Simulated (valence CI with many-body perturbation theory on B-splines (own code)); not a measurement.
Results of a calculation; reference values are marked as such.
Level structure of Rn LIV

Level of theory: configuration interaction combined with many-body perturbation theory (CI+MBPT): five valence electrons over a frozen Dirac-Fock core [Ar] 3d10, radial functions for each j: 11 s, 11 p, 10 d, 8 f, 5 g, 2 h, with the one-electron correlation potential Σ1, the two-electron term Σ2, the three-electron term Σ3, Breit, model QED; selected CI, second order for the rest, scaled by the run's own slope (own B-spline code, finite nucleus).

No measured spectrum was set against this ion. As an estimate, large intervals hold to a few tenths of a per cent, small ones and those within an open d or f shell to about a per cent. Among the levels kept, up to 2100 cm⁻¹ of a level comes from second order outside the variational space, and about a tenth of that is noise between levels of different J, which matters for small intervals.

Levels 46 to 90 of 170, with energies above the lowest level, (4s^2 4p1/2^2 4p3/2) J=3/2. "Leading %" is the weight of the configuration and term that name the level; weights of strongly mixed levels are sums over their largest components and can fall short, so below about 35 % the name and the second component can differ from the true leading terms, or belong to a minority configuration. In the jj column 3d3/2^4 stands for four electrons in 3d with j = 3/2.

```csv
No.,Configuration,Term,J,E (× 10³ cm⁻¹),Leading %,Leading jj,g
46,4s.4p3.4d,2P°,3/2,4929.7,28,4s 4p1/2^2 4p3/2 4d5/2 (92 %),1.339
47,4s.4p3.4d,2D°,5/2,4953.4,30,4s 4p1/2^2 4p3/2 4d5/2 (90 %),1.090
48,4s2.4p.4d2,2P°,1/2,5061.8,42,4s^2 4p1/2 4d3/2^2 (94 %),0.642
49,4s2.4p.4d2,2D°,3/2,5105.3,38,4s^2 4p1/2 4d3/2^2 (92 %),0.787
50,4s2.4p2.4d,2D,3/2,5110.1,31,4s^2 4p3/2^2 4d3/2 (91 %),1.190
51,4s2.4p2.4d,2D,5/2,5117.8,25,4s^2 4p3/2^2 4d3/2 (93 %),1.171
52,4s2.4p2.4d,4P,1/2,5122.8,46,4s^2 4p3/2^2 4d3/2 (92 %),1.668
53,4s2.4p2.4d,2F,7/2,5130.0,45,4s^2 4p3/2^2 4d3/2 (97 %),1.107
54,4s2.4p2.4d,2D,3/2,5217.9,70,4s^2 4p3/2^2 4d3/2 (95 %),0.836
55,4s2.4p.4d2,4G°,7/2,5262.7,49,4s^2 4p1/2 4d3/2 4d5/2 (89 %),1.014
56,4s2.4p.4d2,2D°,5/2,5279.9,23,4s^2 4p1/2 4d3/2 4d5/2 (90 %),1.047
57,4s2.4p.4d2,2H°,9/2,5292.8,46,4s^2 4p1/2 4d3/2 4d5/2 (82 %),1.004
58,4s2.4p.4d2,4D°,3/2,5307.9,40,4s^2 4p1/2 4d3/2 4d5/2 (93 %),1.151
59,4s2.4p.4d2,4P°,1/2,5320.4,47,4s^2 4p1/2 4d3/2 4d5/2 (96 %),1.803
60,4s2.4p2.4d,2F,7/2,5353.5,51,4s^2 4p3/2^2 4d5/2 (98 %),1.238
61,4s2.4p2.4d,4F,9/2,5363.4,63,4s^2 4p3/2^2 4d5/2 (99 %),1.245
62,4s2.4p2.4d,2P,1/2,5405.2,56,4s^2 4p3/2^2 4d5/2 (95 %),1.224
63,4s2.4p2.4f,4G°,7/2,5439.7,23,4s^2 4p1/2 4d3/2 4d5/2 (48 %),1.052
64,4s2.4p2.4f,4G°,5/2,5443.6,27,4s^2 4p1/2 4p3/2 4f5/2 (67 %),1.009
65,4s2.4p2.4f,2G°,7/2,5450.7,53,4s^2 4p1/2 4p3/2 4f5/2 (77 %),0.968
66,4s2.4p2.4f,4G°,5/2,5459.8,15,4s^2 4p1/2 4d3/2 4d5/2 (47 %),0.990
67,4s2.4p2.4f,4F°,3/2,5468.1,64,4s^2 4p1/2 4p3/2 4f5/2 (91 %),0.609
68,4s2.4p2.4d,2D,5/2,5496.7,75,4s^2 4p3/2^2 4d5/2 (99 %),1.203
69,4s2.4p.4d2,4D°,3/2,5506.7,21,4s^2 4p1/2 4d3/2 4d5/2 (80 %),1.240
70,4s2.4p2.4f,4G°,9/2,5528.9,42,4s^2 4p1/2 4p3/2 4f5/2 (54 %),1.079
71,4s2.4p2.4f,4D°,7/2,5533.0,48,4s^2 4p1/2 4p3/2 4f7/2 (71 %),1.208
72,4s2.4p2.4f,2F°,5/2,5536.7,40,4s^2 4p1/2 4p3/2 4f5/2 (69 %),1.027
73,4s2.4p2.4f,2D°,3/2,5559.1,44,4s^2 4p1/2 4p3/2 4f5/2 (86 %),1.011
74,4s2.4p2.4f,2P°,1/2,5572.3,59,4s^2 4p1/2 4p3/2 4f5/2 (96 %),0.413
75,4s2.4p2.4d,2P,3/2,5575.3,43,4s^2 4p3/2^2 4d5/2 (96 %),1.197
76,4s2.4p2.4f,4F°,9/2,5578.3,43,4s^2 4p1/2 4p3/2 4f7/2 (82 %),1.216
77,4s2.4p2.4f,2D°,5/2,5592.7,40,4s^2 4p1/2 4p3/2 4f7/2 (91 %),1.219
78,4s2.4p2.4f,2F°,7/2,5607.4,58,4s^2 4p1/2 4p3/2 4f7/2 (92 %),1.109
79,4s2.4p2.4f,2G°,9/2,5615.1,27,4s^2 4p1/2 4p3/2 4f7/2 (56 %),1.120
80,4s2.4p2.4d,2D,5/2,5615.2,52,4s^2 4p3/2^2 4d5/2 (94 %),1.177
81,4s2.4p.4d2,4D°,7/2,5616.4,25,4s^2 4p1/2 4p3/2 4f5/2 (39 %),1.184
82,4s2.4p2.4f,2H°,11/2,5619.1,62,4s^2 4p1/2 4p3/2 4f7/2 (98 %),1.152
83,4s2.4p2.4f,2F°,5/2,5667.4,32,4s^2 4p1/2 4p3/2 4f7/2 (80 %),1.047
84,4s2.4p2.4f,2P°,3/2,5669.7,39,4s^2 4p1/2 4p3/2 4f7/2 (73 %),1.202
85,4p5,2P°,3/2,5705.7,79,4p1/2^2 4p3/2^3 (79 %),1.291
86,4s2.4p.4d2,2H°,9/2,5808.8,23,4s^2 4p1/2 4d5/2^2 (65 %),1.085
87,4s2.4p.4d2,2F°,5/2,5810.4,34,4s^2 4p1/2 4d5/2^2 (79 %),1.047
88,4s2.4p.4d2,2F°,7/2,5812.4,18,4s^2 4p1/2 4d5/2^2 (56 %),1.167
89,4s2.4p.4d2,2P°,3/2,5812.6,20,4s^2 4p1/2 4d5/2^2 (72 %),1.227
90,4s2.4p.4d2,2P°,1/2,5871.7,65,4s^2 4p1/2 4d5/2^2 (92 %),0.651
```

Where two levels of one J and parity lie close, their mixing, g and order are uncertain.

Timing: the run behind this took 7.1 min (wall time) on one thread of Intel Xeon Platinum 8259CL (Skylake/Cascade Lake). The host was shared with other jobs.
